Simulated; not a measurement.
The mean radii <r> (bohr) of the occupied orbitals of an atom or ion are listed with their occupations. All-electron calculation, Dirac Kohn-Sham, PBE, spin-unpolarised, spherical densities, finite nucleus; Fermi nuclear charge, rms radius of each element as measured or else 0.836 A^(1/3) + 0.57 fm. Program: a radial shooting solver on a logarithmic mesh with Libxc functionals.

orbital  occ.      <r>
1s1/2       2  0.01240
2s1/2       2  0.05115
2p1/2       2  0.04099
2p3/2       4  0.05206
3s1/2       2   0.1334
3p1/2       2   0.1247
3p3/2       4   0.1444
3d3/2       4   0.1240
3d5/2       6   0.1297
4s1/2       2   0.2861
4p1/2       2   0.2828
4p3/2       4   0.3191
4d3/2       4   0.3118
4d5/2       6   0.3219
4f5/2       6   0.3017
4f7/2       8   0.3064
5s1/2       2   0.5443
5p1/2       1   0.5526

Name the element and its charge. Open shells, if any, fill j = l - 1/2 first.

Answer. Z = 98, californium, charge +35: Cf35+ in [Kr] 4d10 4f14 5s2 5p1. The 1s radius gives Z: for a bare nucleus <r> = (2 gamma + 1)/(2Z) with gamma = sqrt(1 - (Z/c)^2), 0.01223 bohr for Z = 98, and screening makes it slightly larger (0.01240 here). The occupations add up to 63, and the charge is Z minus that.

Timing: the run behind this took 0.11 s of wall time on one thread (processor not recorded).
